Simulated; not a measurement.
The numbers below are computed, except where a source is named.
Species: the samarium ion Sm9+. Configuration: [Kr] 4d10 4f(5/2: 1, 7/2: 0) 5s2 5p(1/2: 2, 3/2: 2) (not the ground configuration).

Level of theory: Dirac Kohn-Sham, PBE, spin-unpolarised, spherical densities, finite nucleus; Fermi nuclear charge, rms radius 5.0819 fm (a radial shooting solver on a logarithmic mesh with Libxc functionals).

Energy parts (Ry):
total: -20823.5291
kinetic: 22583.8523
electron-nucleus: -50367.4583
Hartree: 7419.8977
exchange-correlation: -459.8208

Orbitals (lengths in bohr, moments of r in powers of bohr; <r^-3> diverges for s and p1/2; r(max) is where P^2 peaks):
1s1/2: occ. 2; eigenvalue (Ry) -3439.332; r(max) 0.01449
2s1/2: occ. 2; eigenvalue (Ry) -572.3871; r(max) 0.08232
2p1/2: occ. 2; eigenvalue (Ry) -543.1701; r(max) 0.06238
2p3/2: occ. 4; eigenvalue (Ry) -498.8871; <r^-3> 8883; r(max) 0.06801
3s1/2: occ. 2; eigenvalue (Ry) -135.6514; r(max) 0.2339
3p1/2: occ. 2; eigenvalue (Ry) -123.0826; r(max) 0.2210
3p3/2: occ. 4; eigenvalue (Ry) -114.1172; <r^-3> 1855; r(max) 0.2330
3d3/2: occ. 4; eigenvalue (Ry) -92.30525; <r^-3> 308.8; r(max) 0.1859
3d5/2: occ. 6; eigenvalue (Ry) -90.36166; <r^-3> 276.8; r(max) 0.1893
4s1/2: occ. 2; eigenvalue (Ry) -36.77606; r(max) 0.5363
4p1/2: occ. 2; eigenvalue (Ry) -31.90834; r(max) 0.5411
4p3/2: occ. 4; eigenvalue (Ry) -29.84271; <r^-3> 429.9; r(max) 0.5655
4d3/2: occ. 4; eigenvalue (Ry) -21.77954; <r^-3> 62.42; r(max) 0.5726
4d5/2: occ. 6; eigenvalue (Ry) -21.39428; <r^-3> 55.44; r(max) 0.5802
4f5/2: occ. 1; eigenvalue (Ry) -11.81371; <r^-3> 9.568; r(max) 0.5577
4f7/2: occ. 0; eigenvalue (Ry) -11.75044; <r^-3> 9.333; r(max) 0.5610
5s1/2: occ. 2; eigenvalue (Ry) -12.89045; r(max) 1.155
5p1/2: occ. 2; eigenvalue (Ry) -11.23959; r(max) 1.218
5p3/2: occ. 2; eigenvalue (Ry) -10.77506; <r^-3> 97.54; r(max) 1.267

The highest occupied level is 5p3/2 at -146.60 eV. The configuration is held as typed, so some empty levels lie below it. The density falls to 0.001 e/bohr^3 at r = 2.64 bohr. The electron density at the nucleus is 5.335e+05 e/bohr^3. Summed over all electrons, <r^2> = 20.83 bohr^2, which gives a Langevin (diamagnetic) susceptibility term of -16.5 x 10^-6 cm^3/mol.

Cost: the run behind this took 0.19 s (wall time) on one thread (processor not recorded).
